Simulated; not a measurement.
A set of 12 reactions (redistribution), with CCSD(T)/CBS values in kJ/mol:

```csv
reaction,ΔE
`C[Se][GeH2][F]` + `[CH3][Hf]([Cl])([Cl])[Cl]` → `C[Se][Hf]([Cl])([Cl])[Cl]` + `[CH3][GeH2][F]`,-68.4
`C[SiH](F)S[SiH](O)O` + `O=C=N[SiH2]Cl` → `C[SiH](F)N=C=O` + `O[SiH](O)S[SiH2]Cl`,-0.9
`O=C[SiH2][SiH3]` + `[CH3][SbH][CH2]S` → `O=C[SiH2]CS` + `[CH3][SbH][SiH3]`,-50.3
`C[O][Ge]([F])([Cl])[SeH]` + `[OH][InH2]` → `[SeH][InH2]` + `C[O][Ge]([OH])([F])[Cl]`,-59.9
`[BH2][GeH2][SiH3]` + `B[CH2][GaH2]` → `[SiH3][GeH2][GaH2]` + `BCB`,-40.2
`O=C[SiH2][SiH3]` + `C=C(S)[SiH2][SiH3]` → `O=C[SiH2][SiH2][SiH3]` + `C=C([SiH3])S`,-8.9
`CO[SiH2]CN` + `Cl[SiH2][GeH3]` → `CO[SiH2][SiH2]Cl` + `N[CH2][GeH3]`,36.8
`C1[O][GeH2][O]1` + `B/C=N\BF` → `[BH2][GeH]1[O]C[O]1` + `C=NBF`,7.8
`C[Si](C)(C)OBF` + `BC` → `B[Si](C)(C)C` + `COBF`,242.7
`C[SiH2][Se]C` + `CCB(O)S` → `CC[Se][SiH2]C` + `CB(O)S`,-11.9
`C[S][GeH2][CH3]` + `[CH3][SnH2][CH2][AlH2]` → `[CH3][GeH2][CH2][AlH2]` + `C[S][SnH2][CH3]`,-8.6
`[F][GeH]1[O][AlH]1` + `C[NH][Al]([NH2])[OH]` → `[NH2][GeH]1[O][AlH]1` + `C[NH][Al]([OH])[F]`,-53.3
```

Gas-phase electronic energies from the program, PBE0-D4/def2-TZVP geometries. CBS: MP2 limit from def2 TZ/QZ plus the TZ coupled-cluster correction, frozen cores. This one scheme is used for every species. DFT in def2-TZVPP. B3LYP here is the variant with VWN-RPA as its local correlation; programs differ in this. Elements past krypton have def2 core potentials. For Ga, Ge, Hf, In, Sb, Se, Sn outer-core shells are correlated without core-valence functions, which leaves a few kJ/mol of doubt a bond. Scalar relativity is left out up to krypton. Each species was taken in one conformer, which may not be the lowest. Close contacts that the SMILES don't draw, and that count in the energies: N···B 1.97 Å in `B/C=N\BF`.

Task: Give the mean, mean absolute and largest difference (level minus CCSD(T)/CBS, kJ/mol) for: PBE-D4, PBE0-D4, ωB97X-V, ωB97M-V, r2SCAN, PBE0, B3LYP, CCSD/def2-TZVPP, CCSD(T)/def2-TZVPP, MP2/def2-QZVPP, SCS-MP2/def2-QZVPP, HF/CBS(def2), MP2/CBS(def2), CCSD/CBS(def2). (Best estimate.)

Result: Computed: 
```
             level  mean  mean absolute  largest
            PBE-D4   1.1            6.0    -18.5
           PBE0-D4  -0.6            3.6    -10.3
           ωB97X-V   0.2            3.2      8.7
           ωB97M-V   1.0            4.3     -7.7
            r2SCAN   1.5            3.4      8.0
              PBE0  -0.8            4.1    -12.4
             B3LYP   0.7            4.3     13.8
   CCSD/def2-TZVPP  -1.3            2.3     -9.2
CCSD(T)/def2-TZVPP  -0.7            1.6     -5.5
    MP2/def2-QZVPP   0.5            3.5     10.3
SCS-MP2/def2-QZVPP   0.2            1.5      4.0
      HF/CBS(def2)  -3.0            9.9    -27.6
     MP2/CBS(def2)   0.7            3.5     11.7
    CCSD/CBS(def2)  -0.5            2.0     -6.6
```

The largest T1 diagnostic in the set is 0.017, for `[OH][InH2]` (customary mark 0.02).

CCSD(T)/CBS is a level of theory with its own doubt, and the functionals carry their triple-zeta basis error, so these figures describe this set and don't rank the functionals.

Wall times of runs on species here (5 to 17 atoms): PBE-D4/def2-TZVPP single point (47 runs), 1 to 33 s each on 2 to 4 threads, plus one NVIDIA H100 GPU for 4 of the runs; B97M-V/def2-TZVPP single point (33 runs), 3 s to 3.9 min each on 2 to 4 threads, plus one NVIDIA H100 GPU for one of the runs; CCSD(T)/def2-QZVPP single point (4 runs), 5 to 16 s each on one NVIDIA H100 GPU, with 2 threads; wB97M-V/def2-TZVPP single point (47 runs), 3.4 s to 2.6 min each on 2 to 4 threads, plus one NVIDIA H100 GPU for 4 of the runs; PBE0-D4/def2-TZVP relaxation (47 runs), 7.5 s to 4.8 min each on 2 to 4 threads, plus one NVIDIA H100 GPU for 8 of the runs; PBE0-D4/def2-TZVP vibrational analysis (31 runs), 24 s to 4.7 min each on 2 to 4 threads, plus one NVIDIA H100 GPU for 2 of the runs. They ran on various AMD EPYC, Arm Neoverse and Intel Xeon processors (where recorded). Some hosts and some GPUs were shared, and the program was a development build.
